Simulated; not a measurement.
C3H8O2Zn, SMILES `CC(C)[O][Zn][OH]` at its PBE0-D4/def2-TZVP geometry, where that method's forces vanish. The species carries charge 0 and has multiplicity 1.

```xyz
14

C    -0.5535    1.2433   -0.7276
C     0.5966    0.2524   -0.7520
C     0.1326   -1.1322   -1.1666
O     1.2737    0.2202    0.4784
Zn    0.4807   -0.2503    1.9893
O    -0.1501   -0.8111    3.5424
H    -1.3280    0.9073   -0.0254
H    -0.2020    2.2261   -0.4077
H    -1.0216    1.3445   -1.7103
H     1.3331    0.6022   -1.4901
H    -0.6290   -1.5028   -0.4683
H    -0.3100   -1.1270   -2.1663
H     0.9707   -1.8314   -1.1616
H    -0.5932   -0.1411    4.0658
```

Q: What forces (eV/Å) does B3LYP-D4/def2-TZVPP give on these atoms? (Best estimate.)

A: Computed: 
```
C1  -0.173  0.171 -0.001
C2   0.049  0.074 -0.328
C3  -0.057 -0.225 -0.073
O4   0.232  0.032  0.166
Zn5  0.022  0.015  0.004
O6  -0.052 -0.086  0.151
H7   0.037  0.031 -0.039
H8  -0.031 -0.046 -0.017
H9   0.021  0.002  0.047
H10 -0.035 -0.019  0.047
H11  0.042  0.010 -0.042
H12  0.023 -0.007  0.046
H13 -0.051  0.026 -0.004
H14 -0.026  0.023  0.043
```

B3LYP here is the variant with VWN-RPA as its local correlation; programs differ in this.

Wall times of runs on this molecule (14 atoms): PBE0-D4/def2-TZVPP single point, 6.5 s; B3LYP-D4/def2-TZVPP single point, 11 s; PBE0-D4/def2-TZVP relaxation, 2.9 min; PBE0-D4/def2-TZVP vibrational analysis, 6.2 min. They ran on 4 threads of Arm Neoverse V2. The hosts were shared, so the times are rough. The program was a development build.
